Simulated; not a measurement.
A rate constant, worked out

An elementary step of CH6ClNSi, closed shell (CH₆ClNSi ([CH3][SiH]([NH2])[Cl]) → SiNH₂Cl ([NH][SiH][Cl]) + CH₄; Si–C, N–H broken or loosened, C–H formed or tightened). The start structure is the reactant molecule, and the electronic barrier above it is 3.639 eV by CCSD(T) at an estimated basis limit (MP2 extrapolated from triple and quadruple zeta, plus CCSD(T) − MP2 in triple zeta). Computed with an electronic-structure code (basis: def2-TZVPP and def2-QZVPP); correlated methods freeze the cores. Extrapolation: Hartree–Fock as exp(−7.88 √X), correlation as X^−2.97. Harmonic wavenumbers at PBE0-D4/def2-TZVP, in cm⁻¹:

Start: 152, 184, 210, 257, 290, 445, 505, 643, 711, 764, 837, 871, 900, 930, 1280, 1444, 1447, 1586, 2246, 3054, 3138, 3149, 3598, 3690.

Saddle: 1155i, 89, 168, 203, 274, 387, 415, 505, 590, 707, 780, 842, 927, 1124, 1146, 1275, 1435, 1449, 1841, 2220, 3047, 3111, 3185, 3692.

**Question.** Work out the transition-state-theory rate constant at 500 K from these numbers alone (harmonic vibrations; rotation, path degeneracy and anharmonicity left out), and the Wigner tunnelling factor. Use 1 cm⁻¹ = 1.2398 × 10⁻⁴ eV and k_B = 8.617 × 10⁻⁵ eV/K.

**Answer.** Zero-point energies, half the sums: start 32331/2 cm⁻¹ = 2.0043 eV; saddle, real modes only, 29412/2 cm⁻¹ = 1.8233 eV.
Barrier with zero-point energy: 3.639 + 1.8233 − 2.0043 = 3.4580 eV.
k_BT = 0.04309 eV, so the barrier is 80.26 k_BT.
Vibrational partition functions from the zero-point level, ln q = −Σ ln(1 − exp(−hν/k_BT)): start 5.353, saddle 5.655.
k = (k_BT/h) exp(ln q‡ − ln q) exp(−E0/k_BT), with log₁₀(k_BT/h in s⁻¹) = 13.02: log₁₀ k = 13.02 + (0.302 − 80.26)/2.3026 = -21.71, so k ≈ 2 × 10^(-22) s⁻¹.
Wigner factor: 1 + (hν‡/k_BT)²/24 = 1 + (3.32)²/24 = 1.46. A change of 1 kcal/mol (0.043 eV) in the barrier would change k by a factor of 2.7 at this temperature.

The T1 diagnostic stays at or below 0.016.

Labels in which every atom is bracketed show which atoms are joined, not bond orders.

For scale, one of the runs: CCSD(T)/def2-TZVPP, 230 basis functions, launched by `dft run in.yaml --threads 4 --pin off --events-out ev --progress --plain --max-ram 9574MiB`. Time: 89 s of wall clock on 4 CPU threads of an Arm Neoverse V1; the host was shared. Peak host memory: 3.7 GiB.
